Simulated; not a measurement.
Results of a calculation; reference values are marked as such.
All-electron atom: Ho4+ in [Xe] 4f9 (the NIST ground configuration).

Code: a radial shooting solver on a logarithmic mesh with Libxc functionals. Model: scalar-relativistic Kohn-Sham, B86b exchange with PBE correlation, spin-polarised, spherical densities, finite nucleus; open shells are filled with parallel spins first (spin-orbit coupling, left out, can overturn this in heavy ions); Fermi nuclear charge, rms radius 5.2022 fm.

Energy parts (hartree):
total: -12613.1370
kinetic: 13639.0911
electron-nucleus: -30783.9266
Hartree: 4801.3115
exchange-correlation: -269.6131

Orbitals (lengths in bohr, moments of r in powers of bohr; r(max) is where P^2 peaks):
[
 {"orbital": "1s down", "occ.": "1", "eigenvalue (hartree)": "-2041.282", "r(max)": "0.01312", "<r>": "0.02074", "<1/r>": "76.04"},
 {"orbital": "1s up", "occ.": "1", "eigenvalue (hartree)": "-2041.282", "r(max)": "0.01312", "<r>": "0.02074", "<1/r>": "76.04"},
 {"orbital": "2s up", "occ.": "1", "eigenvalue (hartree)": "-343.1238", "r(max)": "0.07462", "<r>": "0.08810", "<1/r>": "17.69"},
 {"orbital": "2s down", "occ.": "1", "eigenvalue (hartree)": "-343.1220", "r(max)": "0.07462", "<r>": "0.08810", "<1/r>": "17.69"},
 {"orbital": "2p up", "occ.": "3", "eigenvalue (hartree)": "-304.2287", "r(max)": "0.06061", "<r>": "0.07807", "<1/r>": "16.38"},
 {"orbital": "2p down", "occ.": "3", "eigenvalue (hartree)": "-304.2274", "r(max)": "0.06061", "<r>": "0.07807", "<1/r>": "16.38"},
 {"orbital": "3s up", "occ.": "1", "eigenvalue (hartree)": "-78.28681", "r(max)": "0.2113", "<r>": "0.2299", "<1/r>": "6.513"},
 {"orbital": "3s down", "occ.": "1", "eigenvalue (hartree)": "-78.20361", "r(max)": "0.2112", "<r>": "0.2298", "<1/r>": "6.519"},
 {"orbital": "3p up", "occ.": "3", "eigenvalue (hartree)": "-66.39776", "r(max)": "0.2078", "<r>": "0.2290", "<1/r>": "6.095"},
 {"orbital": "3p down", "occ.": "3", "eigenvalue (hartree)": "-66.31478", "r(max)": "0.2077", "<r>": "0.2288", "<1/r>": "6.100"},
 {"orbital": "3d up", "occ.": "5", "eigenvalue (hartree)": "-51.29287", "r(max)": "0.1697", "<r>": "0.2080", "<1/r>": "5.779"},
 {"orbital": "3d down", "occ.": "5", "eigenvalue (hartree)": "-51.22960", "r(max)": "0.1696", "<r>": "0.2078", "<1/r>": "5.783"},
 {"orbital": "4s up", "occ.": "1", "eigenvalue (hartree)": "-17.16182", "r(max)": "0.4834", "<r>": "0.5176", "<1/r>": "2.757"},
 {"orbital": "4s down", "occ.": "1", "eigenvalue (hartree)": "-16.98360", "r(max)": "0.4833", "<r>": "0.5178", "<1/r>": "2.755"},
 {"orbital": "4p up", "occ.": "3", "eigenvalue (hartree)": "-13.23633", "r(max)": "0.5048", "<r>": "0.5481", "<1/r>": "2.528"},
 {"orbital": "4p down", "occ.": "3", "eigenvalue (hartree)": "-13.06099", "r(max)": "0.5048", "<r>": "0.5484", "<1/r>": "2.526"},
 {"orbital": "4d up", "occ.": "5", "eigenvalue (hartree)": "-7.92890", "r(max)": "0.5215", "<r>": "0.5914", "<1/r>": "2.239"},
 {"orbital": "4d down", "occ.": "5", "eigenvalue (hartree)": "-7.75696", "r(max)": "0.5215", "<r>": "0.5925", "<1/r>": "2.235"},
 {"orbital": "5s up", "occ.": "1", "eigenvalue (hartree)": "-3.60881", "r(max)": "1.108", "<r>": "1.219", "<1/r>": "1.091"},
 {"orbital": "5s down", "occ.": "1", "eigenvalue (hartree)": "-3.52950", "r(max)": "1.116", "<r>": "1.231", "<1/r>": "1.077"},
 {"orbital": "5p up", "occ.": "3", "eigenvalue (hartree)": "-2.61450", "r(max)": "1.244", "<r>": "1.395", "<1/r>": "0.9374"},
 {"orbital": "5p down", "occ.": "3", "eigenvalue (hartree)": "-2.55648", "r(max)": "1.257", "<r>": "1.413", "<1/r>": "0.9228"},
 {"orbital": "4f up", "occ.": "7", "eigenvalue (hartree)": "-2.11128", "r(max)": "0.5136", "<r>": "0.7375", "<1/r>": "1.729"},
 {"orbital": "4f down", "occ.": "2", "eigenvalue (hartree)": "-1.95419", "r(max)": "0.5155", "<r>": "0.7548", "<1/r>": "1.705"},
 {"orbital": "5d up", "occ.": "0", "eigenvalue (hartree)": "-1.40888", "r(max)": "1.599", "<r>": "1.874", "<1/r>": "0.6816"},
 {"orbital": "5d down", "occ.": "0", "eigenvalue (hartree)": "-1.38114", "r(max)": "1.624", "<r>": "1.906", "<1/r>": "0.6680"},
 {"orbital": "6s up", "occ.": "0", "eigenvalue (hartree)": "-1.22352", "r(max)": "2.567", "<r>": "2.733", "<1/r>": "0.4716"},
 {"orbital": "6s down", "occ.": "0", "eigenvalue (hartree)": "-1.21017", "r(max)": "2.593", "<r>": "2.759", "<1/r>": "0.4675"}
]

The highest occupied level is 4f down at -53.176 eV. The density falls to 0.001 e/bohr^3 at r = 3.01 bohr. Summed over all electrons, <r^2> = 30.70 bohr^2, which gives a Langevin (diamagnetic) susceptibility term of -24.3 x 10^-6 cm^3/mol.

Timing: the calculation behind this took 0.37 s of wall time on one thread (processor not recorded).
